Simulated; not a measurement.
# Ligand exchange: GeH3I + C2H3I → GeH2I2 + C2H4

Species: GeH3I `[GeH3][I]`, singlet; C2H3I (vinyl iodide) `C=CI`, singlet; GeH2I2 `[I][GeH2][I]`, singlet; C2H4 (ethylene) `C=C`, singlet. The partners trade H for I: Ge–H and C–I bonds give way to Ge–I and C–H.

Shapes, held fixed at every level: PBE0-D4/def2-TZVP. Programs: an electronic-structure code. The zero-point and thermal change to 298 K, harmonic and unscaled (PBE0-D4/def2-TZVP), is +8.8 kJ/mol.

Q: Estimate ΔH(298 K) of this reaction.

A: The highest level, CCSD(T)/def2-TZVPP, gives ΔH(298 K) = -111.6 kJ/mol; the levels span -120.8 to -111.6. The column of differences is taken from that level and isn't an error. No measured value is set beside it here. For atoms past krypton def2 sets carry core potentials with scalar relativity. Relativity is left out for Ge. Outer-core shells of Ge, I are correlated, in sets that cover them unevenly. CCSD(T)/def2-TZVPP lies outside the range of all other levels here, so it shouldn't be taken on trust. Core time is wall time times threads, on shared x86 and Arm servers, and rough.

```
                level                   kind  ΔH(298 K) (kJ/mol)  less CCSD(T)/def2-TZVPP core time (sum over the molecules)
  B3LYP-D4/def2-TZVPP          global hybrid              -117.8                     -6.2                               88 s
   PBE0-D4/def2-TZVPP          global hybrid              -118.2                     -6.6                               63 s
r2SCAN0-D4/def2-TZVPP          global hybrid              -120.8                     -9.2                               95 s
       MP2/def2-TZVPP    perturbation theory              -115.8                     -4.2                                  –
     CCSD(T)/def2-SVP  coupled cluster or CI              -116.9                     -5.3                               96 s
        CCSD/def2-SVP  coupled cluster or CI              -119.1                     -7.5                                  –
   CCSD(T)/def2-TZVPP  coupled cluster or CI              -111.6                      0.0                            7.9 min
```

Wall-clock times with 5 to 6 atoms in the input: PBE0-D4/def2-TZVPP single point (4 runs), 0.5 to 13 s each; B3LYP-D4/def2-TZVPP single point (4 runs), 0.85 to 19 s each; CCSD(T)/def2-SVP single point (4 runs), 0.35 to 21 s each; r2SCAN0-D4/def2-TZVPP single point (4 runs), 1 to 19 s each; CCSD(T)/def2-TZVPP single point (4 runs), 2.7 to 85 s each; PBE0-D4/def2-TZVP vibrational analysis (4 runs), 12 to 96 s each. They ran on 2 to 4 threads of various AMD EPYC, Arm Neoverse and Intel Xeon processors. Each time covers all that its run computed. The hosts were shared, so the times are rough. The program was a development build.
